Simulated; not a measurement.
Neutral dubnium inside a hard spherical wall (all orbitals vanish at R), configuration held at [Rn] 5f14 6d3 7s2 and not refilled when levels cross. Calculated with a radial shooting solver on a logarithmic mesh with Libxc functionals: scalar-relativistic Kohn-Sham, PBE, spin-polarised, spherical densities, finite nucleus; open shells are filled with parallel spins first (spin-orbit coupling, left out, can overturn this in heavy ions); Fermi nuclear charge, rms radius 5.96 fm (estimated from 0.836 A^(1/3) + 0.57 fm). Eigenvalues in eV for spin up, with the zero of energy where the potential of the charges vanishes at infinity; a dash marks a level that is unbound or too diffuse for the functional's potential to be trusted. A positive occupied level is held by the wall or, in an anion where self-interaction has pushed it up, behind a barrier. The pressure on the wall is -dE/dV.

[
 {"R (bohr)": "free", "E (hartree)": "-39448.2666", "kinetic (hartree)": "49650.093", "e(6p)": "-37.171", "e(5f)": "-23.369", "e(7s)": "-6.866", "e(6d)": "-3.458", "e(7p, empty)": "-1.412", "e(7d, empty)": "-", "pressure (GPa)": "0"},
 {"R (bohr)": "10", "E (hartree)": "-39448.2660", "kinetic (hartree)": "49650.099", "e(6p)": "-37.120", "e(5f)": "-23.316", "e(7s)": "-6.829", "e(6d)": "-3.414", "e(7p, empty)": "-1.234", "e(7d, empty)": "2.866", "pressure (GPa)": "0.0153"},
 {"R (bohr)": "8", "E (hartree)": "-39448.2609", "kinetic (hartree)": "49650.142", "e(6p)": "-36.863", "e(5f)": "-23.051", "e(7s)": "-6.639", "e(6d)": "-3.192", "e(7p, empty)": "-0.701", "e(7d, empty)": "5.184", "pressure (GPa)": "0.242"},
 {"R (bohr)": "7", "E (hartree)": "-39448.2483", "kinetic (hartree)": "49650.233", "e(6p)": "-36.442", "e(5f)": "-22.613", "e(7s)": "-6.305", "e(6d)": "-2.824", "e(7p, empty)": "0.056", "e(7d, empty)": "7.544", "pressure (GPa)": "1.02"},
 {"R (bohr)": "3", "E (hartree)": "-39445.1403", "kinetic (hartree)": "49663.806", "e(6p)": "-19.034", "e(5f)": "-3.089", "e(7s)": "26.106", "e(6d)": "18.915", "e(7p, empty)": "52.235", "e(7d, empty)": "90.182", "pressure (GPa)": "1360"},
 {"R (bohr)": "2", "E (hartree)": "-39425.3014", "kinetic (hartree)": "49742.647", "e(6p)": "30.478", "e(5f)": "44.059", "e(7s)": "155.89", "e(6d)": "89.310", "e(7p, empty)": "220.18", "e(7d, empty)": "295.42", "pressure (GPa)": "32000"},
 {"R (bohr)": "1.5", "E (hartree)": "-39360.9190", "kinetic (hartree)": "49973.090", "e(6p)": "156.38", "e(5f)": "131.60", "e(7s)": "449.91", "e(6d)": "254.68", "e(7p, empty)": "565.10", "e(7d, empty)": "680.09", "pressure (GPa)": "273000"}
]

Timing: 7 timed runs behind this needed 0.44 to 0.58 s of wall time each (median 0.51 s), on one thread (processor not recorded).
